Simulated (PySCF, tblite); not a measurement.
Isomers of C6H10F3P, one GFN2-xTB conformer each. Single-point energies are computed at PBE0/pcSseg-1 (PySCF, gas phase, no added dispersion term), electronic only.

```
               SMILES  GFN2-xTB relative energy (kcal/mol)
     FC(F)(F)CCP1CCC1                                  0.0
  C=C(C)P(C)CC(F)(F)F                                 11.7
CC(C)(C)/C=P\C(F)(F)F                                 17.6
     FC(F)(F)CCPC1CC1                                  9.8
    CCP(CC)C(F)=C(F)F                                 22.3
```

Conformers: `[F:1][C:2]([F:3])([F:4])[CH2:5][CH2:6][P:7]1[CH2:8][CH2:9][CH2:10]1` with C2–C5–C6–P7 180°, C5–C6–P7–C8 -166°, C6–P7–C8–C9 86°, P7–C8–C9–C10 13°, C8–C9–C10–P7 -13°, C6–P7–C10–C9 -84°; `[CH2:1]=[C:2]([CH3:3])[P:4]([CH3:5])[CH2:6][C:7]([F:8])([F:9])[F:10]` with C1–C2–P4–C5 -148°, C2–P4–C6–C7 -173°; `[F:1][C:2]([F:3])([F:4])[CH2:5][CH2:6][PH:7][CH:8]1[CH2:9][CH2:10]1` with C2–C5–C6–P7 -50°, C5–C6–P7–C8 -69°, C6–P7–C8–C9 -64°; `[CH3:1][CH2:2][P:3]([CH2:4][CH3:5])[C:6]([F:7])=[C:8]([F:9])[F:10]` with C1–C2–P3–C4 -173°, C2–P3–C4–C5 173°, C2–P3–C6–F7 -49°.

Question: What does PBE0/pcSseg-1 give for the same structures?

Answer: 
| SMILES | PBE0/pcSseg-1 E (Eh) | PBE0/pcSseg-1 (kcal/mol) | GFN2-xTB (kcal/mol) | point group |
| --- | --- | --- | --- | --- |
| FC(F)(F)CCP1CCC1 | -874.78348 | 0.0 | 0.0 | C1 |
| C=C(C)P(C)CC(F)(F)F | -874.77719 | 3.9 | 11.7 | C1 |
| FC(F)(F)CCPC1CC1 | -874.76222 | 13.3 | 9.8 | C1 |
| CC(C)(C)/C=P\C(F)(F)F | -874.75214 | 19.7 | 17.6 | C1 |
| CCP(CC)C(F)=C(F)F | -874.73889 | 28.0 | 22.3 | Cs |

Both levels put the same isomer lowest; measured from each level's own lowest isomer, the values differ by up to 7.8 kcal/mol (C=C(C)P(C)CC(F)(F)F: 11.7 against 3.9). As drawn, the lowest has a four-membered ring, which the highest lacks; the highest has a C=C bond outside aromatic rings, which the lowest lacks.

Question: Which frontier levels, dipoles and rotational constants go with these structures?

Answer: 
| SMILES | HOMO (eV, PBE0/pcSseg-1) | LUMO (eV) | dipole (D) | A, B, C (MHz) |
| --- | --- | --- | --- | --- |
| FC(F)(F)CCP1CCC1 | -6.76 | 0.35 | 2.40 | 2548, 493.0, 485.6 |
| C=C(C)P(C)CC(F)(F)F | -7.00 | -0.30 | 3.36 | 2015, 636.8, 601.4 |
| FC(F)(F)CCPC1CC1 | -6.80 | 0.78 | 3.29 | 2357, 607.1, 592.1 |
| CC(C)(C)/C=P\C(F)(F)F | -7.81 | -2.10 | 2.95 | 1960, 727.2, 670.7 |
| CCP(CC)C(F)=C(F)F | -7.25 | 0.00 | 1.83 | 1205, 870.1, 675.3 |

Question: What happens when harmonic zero-point energies from GFN2-xTB frequencies are added?

Answer: 
```csv
SMILES,ZPE (kcal/mol),electronic (kcal/mol),with ZPE (kcal/mol)
FC(F)(F)CCP1CCC1,95.0,0.0,0.0
C=C(C)P(C)CC(F)(F)F,92.5,3.9,1.4
FC(F)(F)CCPC1CC1,93.6,13.3,12.0
CC(C)(C)/C=P\C(F)(F)F,94.6,19.7,19.2
CCP(CC)C(F)=C(F)F,93.4,28.0,26.3
```

The zero-point energies span 2.5 kcal/mol. The order is unchanged.

Wall time of the runs with 20 atoms in the input, where recorded: PBE0/pcSseg-1 NMR shielding in PySCF (5 runs), 41 s to 2.6 min each. They ran on one thread of Intel Xeon Platinum 8259CL or Intel Xeon Platinum 8488C (where recorded). Each time covers all that its run computed. Some hosts were shared with other jobs, which can slow a run.
